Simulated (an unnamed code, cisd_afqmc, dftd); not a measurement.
Species: CF₂, charge 0, singlet. CF2 (SMILES F[C]F).
B3LYP-D3(BJ)/def2-TZVP minimum from the unnamed code:
```
C
F 1 1.3036
F 1 1.3036 2 104.75
```
Charge 0, spin multiplicity 1.

Property: enthalpy of formation at 298 K (by atomisation, with harmonic B3LYP-D3(BJ) thermal terms and the atoms' measured values of the G2/97 table; no spin-orbit terms), in kcal/mol. Open shells are spin-unrestricted; no spin-orbit coupling. Cores are frozen in correlated methods. Rows without X2C or -DK are non-relativistic. AFQMC is phaseless with a CISD trial state; ± is one standard error, without the phaseless bias. Outlying blocks are dropped, and bars are widened where a walk drifts. Over all cases where full CI ran beside it in this data, AFQMC minus full CI had a median of +0.1 mEh and passed +0.4 mEh in a tenth of the cases. CBS(X,Y): correlation extrapolated as X^-3, Hartree-Fock from the larger set (Q,5: extrapolated as (X+1)exp(-9√X)). A bracket is a step between two methods taken in the basis named. Functionals run without relativity, which enters their misses. 'core' is core correlation in cc-pwCVTZ, 'X2C' scalar relativity in cc-pVTZ-DK, both at CCSD(T). The restricted determinant of CF2 (F[C]F, singlet) is unstable towards broken spin symmetry in at least one set run.

```json
[
 {"level": "HF/CBS(cc-pVQZ,cc-pV5Z)", "program": "unnamed code", "enthalpy of formation at 298 K (kcal/mol)": "52.6", "difference against the last row": "99.9"},
 {"level": "r2SCAN-D3(BJ)/def2-TZVPD", "program": "unnamed code + dftd3", "enthalpy of formation at 298 K (kcal/mol)": "-47.7", "difference against the last row": "-0.4"},
 {"level": "B3LYP-D4/def2-TZVPD", "program": "unnamed code + dftd4", "enthalpy of formation at 298 K (kcal/mol)": "-44.5", "difference against the last row": "2.8"},
 {"level": "r2SCANh-D4/def2-TZVPD", "program": "unnamed code + dftd4", "enthalpy of formation at 298 K (kcal/mol)": "-41.8", "difference against the last row": "5.5"},
 {"level": "CAM-B3LYP-D3(BJ)/def2-TZVPD", "program": "unnamed code + dftd3", "enthalpy of formation at 298 K (kcal/mol)": "-47.9", "difference against the last row": "-0.6"},
 {"level": "wB97X-V/def2-TZVPD", "program": "unnamed code", "enthalpy of formation at 298 K (kcal/mol)": "-48.0", "difference against the last row": "-0.7"},
 {"level": "MP2/cc-pVDZ", "program": "unnamed code", "enthalpy of formation at 298 K (kcal/mol)": "-31.6", "difference against the last row": "15.7"},
 {"level": "CCSD/cc-pV5Z", "program": "unnamed code", "enthalpy of formation at 298 K (kcal/mol)": "-35.8", "difference against the last row": "11.5"},
 {"level": "CCSD/CBS(cc-pVTZ,cc-pVQZ)", "program": "unnamed code", "enthalpy of formation at 298 K (kcal/mol)": "-37.0", "difference against the last row": "10.3"},
 {"level": "CCSD(T)/cc-pVDZ", "program": "unnamed code", "enthalpy of formation at 298 K (kcal/mol)": "-19.5", "difference against the last row": "27.8"},
 {"level": "CCSD(T)/cc-pVTZ", "program": "unnamed code", "enthalpy of formation at 298 K (kcal/mol)": "-38.2", "difference against the last row": "9.1"},
 {"level": "CCSDT(Q)/cc-pVDZ", "program": "unnamed code", "enthalpy of formation at 298 K (kcal/mol)": "-20.2", "difference against the last row": "27.1"},
 {"level": "AFQMC/CISD/cc-pVDZ", "program": "cisd_afqmc", "enthalpy of formation at 298 K (kcal/mol)": "-20.0 ± 0.3", "difference against the last row": "27.3"},
 {"level": "CCSD(T)/CBS(cc-pVQZ,cc-pV5Z) + [CCSDT(Q) - CCSD(T)]/cc-pVTZ + core + X2C", "program": "unnamed code", "enthalpy of formation at 298 K (kcal/mol)": "-47.4", "difference against the last row": "-0.1"},
 {"level": "CCSD(T)/CBS(cc-pVQZ,cc-pV5Z) + [CCSDT(Q) - CCSD(T)]/cc-pVTZ + [CCSDTQ - CCSDT(Q)]/cc-pVDZ + core + X2C", "program": "unnamed code", "enthalpy of formation at 298 K (kcal/mol)": "-47.3", "difference against the last row": "0.0"}
]
```
